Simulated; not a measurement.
Reactions of H₂MgS (`[MgH][SH]`).

Computed with an electronic-structure code on PBE0-D4/def2-TZVP structures; ΔE is electronic, products minus reactants. CCSD(T)/CBS is the MP2 limit (def2-TZVPP, def2-QZVPP) plus CCSD(T) − MP2 in def2-TZVPP, frozen cores. This one scheme is used for every species, atoms too. Double bonds are as drawn, so ΔE can hold a change between cis and trans. DFT in def2-TZVPP. Open shells (•) are unrestricted, without spin–orbit coupling. Spin–orbit coupling would lower the free atoms: a little for S. Bonds to Br, Mg are less sure, by a few kJ/mol each and by 10 to 20 or more in all where they break to atoms, as the def2 sets lack core-valence functions. Scalar relativity is left out up to krypton. Each species was taken in one conformer, which may not be the lowest.

```csv
reaction,PBE-D4 (kJ/mol),r2SCAN-D4 (kJ/mol),CCSD(T)/CBS(def2) (kJ/mol)
`[MgH][SH]` + `[SiH3]O/C=C\Br` → `[MgH][Br]` + `[SiH3]O/C=C\S`,-93,-101,-97
`[MgH][SH]` → 2 H• + Mg (atom) + S•,861,883,879
`[MgH][SH]` + NH₃ → `[NH2][MgH]` + H₂S,79,80,77
`[MgH][SH]` + `CNC` → `C[N](C)[MgH]` + H₂S,88,93,87
`[MgH][SH]` + `[SiH3]N[SiH3]` → `[MgH][N]([SiH3])[SiH3]` + H₂S,37,37,30
`[MgH][SH]` + `[SiH3]`• → `[Mg][SH]`• + SiH₄,-104,-100,-95
`[MgH][SH]` + H–F → `[F][MgH]` + H₂S,-47,-50,-49
`[MgH][SH]` → H• + `[Mg][SH]`•,278,285,312
`[MgH][SH]` + `F[C](F)F`• → `[Mg][SH]`• + `FC(F)F`,-170,-162,-167
`[MgH][SH]` + `O[SiH2]/C=C/Cl` → `[SH][Mg][Cl]` + `C=C[SiH2]O`,-226,-244,-252
```

Largest T1 diagnostic: 0.015, for `[SiH3]`•.

Wall-clock times of runs on species here (2 to 11 atoms): PBE0-D4/def2-TZVPP single point (21 runs), 0.15 to 5.5 s each; MP2/def2-QZVPP single point (9 runs), 2.6 to 40 s each. They ran on 2 to 4 threads of various AMD EPYC, Arm Neoverse and Intel Xeon processors (where recorded). Some hosts were shared, so the times are rough. The program was a development build.
